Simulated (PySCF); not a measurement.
Level dependence for `FC([C@H](F)Br)(F)F`, C2HBrF4

Geometry:
```json
{"atom": "F1", "x (Å)": "0.846", "y (Å)": "0.836", "z (Å)": "-1.300"}
{"atom": "C2", "x (Å)": "0.731", "y (Å)": "0.177", "z (Å)": "-0.137"}
{"atom": "Br3", "x (Å)": "1.677", "y (Å)": "-1.501", "z (Å)": "-0.211"}
{"atom": "C4", "x (Å)": "-0.755", "y (Å)": "-0.041", "z (Å)": "0.155"}
{"atom": "F5", "x (Å)": "-1.344", "y (Å)": "-0.759", "z (Å)": "-0.787"}
{"atom": "F6", "x (Å)": "-0.910", "y (Å)": "-0.647", "z (Å)": "1.325"}
{"atom": "F7", "x (Å)": "-1.354", "y (Å)": "1.147", "z (Å)": "0.215"}
{"atom": "H8", "x (Å)": "1.176", "y (Å)": "0.765", "z (Å)": "0.680"}
```

Two-component X2C with spin–orbit coupling, PySCF, PBE0-D3(BJ)/def2-SVP geometry. At PBE/pcSseg-1 (x2c-TZVPall-2c with free s on Br), spin–orbit X2C: σ(Br, atom 3), ppm = 2289; σ(C2), ppm = 86.4; Vzz(Br, atom 3), au = 8.188.

How do these values move with PBE0/pcJ-1 (dyall-v2z on Br), spin–orbit X2C; PBE0/pcJ-2 (dyall-v3z on Br), spin–orbit X2C; B3LYP/pcJ-1 (dyall-v2z on Br), spin–orbit X2C; BHandHLYP/pcJ-1 (dyall-v2z on Br), spin–orbit X2C; KT2/pcJ-1 (dyall-v2z on Br), spin–orbit X2C; PBE/pcJ-1 (dyall-v2z on Br), spin–orbit X2C?

Results:


```
                                            level  σ(Br, atom 3), ppm  σ(C2), ppm  Vzz(Br, atom 3), au  basis functions
     PBE0/pcJ-1 (dyall-v2z on Br), spin–orbit X2C                2383        96.1                8.602              255
     PBE0/pcJ-2 (dyall-v3z on Br), spin–orbit X2C                2361        94.2                8.482              458
    B3LYP/pcJ-1 (dyall-v2z on Br), spin–orbit X2C                2313        89.7                8.736              255
BHandHLYP/pcJ-1 (dyall-v2z on Br), spin–orbit X2C                2414       101.8                8.907              255
      KT2/pcJ-1 (dyall-v2z on Br), spin–orbit X2C                2354        96.0                8.104              255
      PBE/pcJ-1 (dyall-v2z on Br), spin–orbit X2C                2295        85.9                8.394              255
```

σ(Br, atom 3), ppm: from 2289 (PBE/pcSseg-1 (x2c-TZVPall-2c with free s on Br), spin–orbit X2C) to 2414 (BHandHLYP/pcJ-1 (dyall-v2z on Br), spin–orbit X2C). σ(C2), ppm: from 85.9 (PBE/pcJ-1 (dyall-v2z on Br), spin–orbit X2C) to 101.8 (BHandHLYP/pcJ-1 (dyall-v2z on Br), spin–orbit X2C). Vzz(Br, atom 3), au: from 8.104 (KT2/pcJ-1 (dyall-v2z on Br), spin–orbit X2C) to 8.907 (BHandHLYP/pcJ-1 (dyall-v2z on Br), spin–orbit X2C).

Timing: 7 timed runs behind this (inputs of 8 atoms) needed 38 s to 7.3 min of wall time each (median 2.2 min), on one thread of various Arm Neoverse and Intel Xeon processors. For example: PBE/pcJ-1 Br:dyall-v2z NMR shielding, 42 s; KT2/pcJ-1 Br:dyall-v2z NMR shielding, 42 s; B3LYP/pcJ-1 Br:dyall-v2z NMR shielding, 2.2 min; BHandHLYP/pcJ-1 Br:dyall-v2z NMR shielding, 2.3 min; PBE0/pcJ-1 Br:dyall-v2z NMR shielding, 3.2 min; PBE0/pcJ-2 Br:dyall-v3z NMR shielding, 7.3 min. Each time covers all that its run computed. The hosts were shared with other jobs, which can slow a run.
